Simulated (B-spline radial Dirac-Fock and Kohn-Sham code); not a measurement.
**Compton profile of Fm³⁶⁺**

System: the Fm³⁶⁺ ion, 1s2 2s2 2p6 3s2 3p6 3d10 4s2 4p6 4d10 4f14 5s2 5p2.

The run's input, task.json:

```json
{"items": [{
  "Z": 100,
  "q": 36,
  "cfg": [[1, 0, 2], [2, 0, 2], [2, 1, 6], [3, 0, 2], [3, 1, 6], [3, 2, 10], [4, 0, 2], [4, 1, 6], [4, 2, 10], [4, 3, 14], [5, 0, 2], [5, 1, 2]],
  "A": 257,
  "rrms": 5.8852,
  "do": ["scatter"],
  "s": [0.0, 0.09, 0.11, 0.13, 0.16, 0.19, 0.24, 0.29, 0.35, 0.43, 0.52, 0.63, 0.77, 0.93, 1.14, 1.38, 1.68, 2.05, 2.49, 3.03, 3.69, 4.49, 5.47],
  "pz": [0, 0.1, 0.14, 0.2, 0.28, 0.39, 0.54, 0.76, 1.1, 1.5, 2.1, 2.9, 4.1, 5.7, 8.0, 11.0, 16.0, 22.0, 31.0, 43.0, 61.0],
  "hv_scatter": [2000, 5000, 8047.8, 10000, 17479.3, 20000, 30000, 200000]
}]}
```

Run with: `python xray_run.py task.json out`

Calculated with a radial finite-basis atomic code, using the impulse approximation on relativistic Hartree-Fock (Dirac-Fock) wave functions, averaged over the configuration. pz is in atomic units of momentum; subshell profiles are per electron, for a selection of subshells; open shells are spread over both j values by their weights.

```
  pz  J total   J 3s1/2   J 3p1/2   J 4d3/2   J 5p3/2
   0    2.889    0.0513    0.0297    0.0502     0.120
0.39    2.878    0.0512    0.0297    0.0502     0.120
0.54    2.868    0.0511    0.0297    0.0502     0.120
0.76    2.848    0.0509    0.0297    0.0502     0.120
 1.1    2.806    0.0505    0.0297    0.0502     0.118
 1.5    2.741    0.0498    0.0297    0.0502     0.114
 2.1    2.622    0.0485    0.0297    0.0502     0.102
 2.9    2.450    0.0460    0.0297    0.0500    0.0759
 4.1    2.215    0.0413    0.0295    0.0488    0.0355
 5.7    1.940    0.0339    0.0288    0.0439    0.0152
   8    1.503    0.0230    0.0266    0.0303    0.0130
  11   0.9974    0.0120    0.0219    0.0127   0.00401
  16   0.5352   0.00464    0.0121   0.00269   0.00174
  22   0.2864   0.00392   0.00427   0.00219  0.000795
  31   0.1329   0.00270   0.00119   0.00124  0.000139
  43  0.05855  0.000727   0.00104  0.000331  0.000115
  61  0.02272  0.000132  0.000626  4.45e-05  4.81e-05
```

J(0) = 2.889. The 5s1/2 subshell gives the largest part, 12 %.

Mean momentum ⟨p⟩ by subshell (a.u.): 1s1/2 132, 2s1/2 46.8, 2p1/2 60.3, 2p3/2 45.6, 3s1/2 22.8, 3p1/2 27.1, 3p3/2 22.8, 3d3/2 27.3, 3d5/2 26.1, 4s1/2 12.4, 4p1/2 14.0, 4p3/2 12.3, 4d3/2 13.9, 4d5/2 13.4, 4f5/2 14.9, 4f7/2 14.7, 5s1/2 7.36, 5p1/2 8.02, 5p3/2 7.35.
